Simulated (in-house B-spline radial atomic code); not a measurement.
A radial electron density 4πr²n(r) was computed for an atom or ion in its tabulated ground configuration with an all-electron radial atomic-structure program (B-spline basis); method: Dirac-Hartree-Fock, average of configuration. Columns: r (bohr), 4πr²n(r) (electrons per bohr), bar.

```
0.000202    3.913 #
0.000251    5.413 #
0.000313    7.446 ##
0.000389     10.1 ##
0.000484     13.6 ###
0.000601    18.12 ####
0.000748    24.02 #####
0.000931    31.55 #######
 0.00116    41.06 #########
 0.00144    52.56 ############
 0.00179    66.42 ###############
 0.00223    82.64 ###################
 0.00277    100.4 #######################
 0.00345      119 ###########################
 0.00429    136.5 ###############################
 0.00533    150.6 ##################################
 0.00663    159.2 ####################################
 0.00825    160.2 ####################################
  0.0103    154.1 ###################################
  0.0128    144.8 #################################
  0.0159    139.1 ###############################
  0.0197    144.3 #################################
  0.0246    162.7 #####################################
  0.0305    184.9 ##########################################
   0.038    195.2 ############################################
  0.0473    183.4 #########################################
  0.0588    163.1 #####################################
  0.0731    161.6 ####################################
  0.0909    183.3 #########################################
   0.113    191.3 ###########################################
   0.141    158.9 ####################################
   0.175      126 ############################
   0.218    133.3 ##############################
   0.271    143.1 ################################
   0.337    109.4 #########################
   0.419    65.13 ###############
   0.521    50.38 ###########
   0.648    48.05 ###########
   0.806    37.54 ########
       1    25.36 ######
    1.25    16.78 ####
    1.55    10.33 ##
    1.93    4.906 #
     2.4    1.652 
    2.98   0.3675 
    3.71  0.04774 
    4.62 0.003268 
    5.74 0.0001079
```

(1) Which atom or ion is it?
A. Es4+
B. Es3+
C. Fm3+
D. Bk3+

Answers

(1) B. The area under the curve, ∫4πr²n dr = ∫r·4πr²n d(ln r) on this logarithmic grid, is 96 electrons, which only this option has. The configuration is [Rn] 5f10.

Timing: a run of the calculation behind this took 1.9 s of wall time on one thread (processor not recorded).
